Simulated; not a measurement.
A set of 12 reactions (hydrogenolysis), with CCSD(T)/CBS values in kJ/mol:

| reaction | ΔE |
| --- | --- |
| `C[Se][AlH2]` + H₂ → `[AlH2][SeH]` + CH₄ | -79.0 |
| `[SiH3][SiH2][SiH2][GeH2][SiH2][GeH3]` + H₂ → `[SiH3][SiH2][SiH2][GeH3]` + `[SiH3][GeH3]` | 15.6 |
| `[OH][Ga]([SH])[SH]` + H₂ → `[OH][GaH][SH]` + H₂S | 67.4 |
| `[SiH3][SiH2][SiH2][SiH2][GeH3]` + H₂ → `[SiH3][SiH2][SiH2][SiH3]` + GeH₄ | 7.8 |
| `CC1=CCS(=O)(=O)C1` + H₂ → `O=S1(=O)CC=CC1` + CH₄ | -49.2 |
| `C[Si](N)(O)Br` + H₂ → `C[SiH](O)Br` + NH₃ | 52.5 |
| `C[Si](N)(F)P` + H₂ → `N[SiH](F)P` + CH₄ | -16.3 |
| `[SiH3]CBS` + H₂ → `BC[SiH3]` + H₂S | 76.4 |
| `[F][GeH]` + H₂ → `[GeH2]` + H–F | 85.6 |
| `[CH3][Zn][CH2][AlH2]` + H₂ → `[CH3][ZnH]` + `[CH3][AlH2]` | -3.0 |
| `O[SiH2]PS` + H₂ → `PS` + `O[SiH3]` | 7.9 |
| `[GaH2][AsH2]` + H₂ → `[AsH3]` + `[GaH3]` | 49.9 |

Computed with an electronic-structure code on PBE0-D4/def2-TZVP structures; ΔE is electronic, products minus reactants. CBS: MP2 limit from def2 TZ/QZ plus the TZ coupled-cluster correction, frozen cores. This one scheme is used for every species. DFT in def2-TZVPP. B3LYP here is the variant with VWN-RPA as its local correlation; programs differ in this. For As, Br, Ga, Ge, Se outer-core shells are correlated without core-valence functions, which leaves a few kJ/mol of doubt a bond. Scalar relativity is left out up to krypton. Each species was taken in one conformer, which may not be the lowest.

Problem. Give the mean, mean absolute and largest difference (level minus CCSD(T)/CBS, kJ/mol) for: r2SCAN-D4, B3LYP-D4, ωB97X-V, ωB97M-V, B2PLYP, PBE0, B3LYP, HF/def2-TZVPP, SCS-MP2/def2-TZVPP, CCSD(T)/def2-TZVPP, MP2/def2-QZVPP, SCS-MP2/def2-QZVPP, MP2/CBS(def2), CCSD/CBS(def2). (An estimate is asked.)

Solution. Computed: 
```tsv
level	mean	mean absolute	largest
r2SCAN-D4	2.7	3.6	13.8
B3LYP-D4	-1.3	3.3	11.1
ωB97X-V	-4.2	5.7	-11.7
ωB97M-V	-2.9	4.6	-10.0
B2PLYP	-6.7	8.2	-17.3
PBE0	-6.1	6.1	-12.7
B3LYP	-12.4	14.1	-28.2
HF/def2-TZVPP	-27.5	27.5	-49.6
SCS-MP2/def2-TZVPP	-3.3	4.1	-9.3
CCSD(T)/def2-TZVPP	-2.9	2.9	-5.5
MP2/def2-QZVPP	5.5	5.5	8.5
SCS-MP2/def2-QZVPP	-1.9	3.3	-8.0
MP2/CBS(def2)	6.9	6.9	10.0
CCSD/CBS(def2)	-5.5	5.5	-8.1
```

The largest T1 diagnostic in the set is 0.015, for `O=S1(=O)CC=CC1` (customary mark 0.02).

CCSD(T)/CBS is a level of theory with its own doubt, and the functionals carry their triple-zeta basis error, so these figures describe this set and don't rank the functionals.

Wall-clock times of runs on species here (2 to 20 atoms): PBE0-D4/def2-TZVPP single point (34 runs), 0.05 to 11 s each on 2 to 8 threads, plus one NVIDIA H100 GPU for 4 of the runs; wB97X-V/def2-TZVPP single point (34 runs), 0.15 to 22 s each on 2 to 8 threads, plus one NVIDIA H100 GPU for 4 of the runs; PBE0-D4/def2-TZVP relaxation (34 runs), 0.15 to 83 s each on 2 to 8 threads, plus one NVIDIA H100 GPU for 6 of the runs; PBE0-D4/def2-TZVP vibrational analysis (29 runs), 0.15 s to 3.6 min each on 2 to 8 threads, plus one NVIDIA H100 GPU for 2 of the runs. They ran on various AMD EPYC, Arm Neoverse and Intel Xeon processors (where recorded). Some hosts and some GPUs were shared with other jobs. The program was a development build.
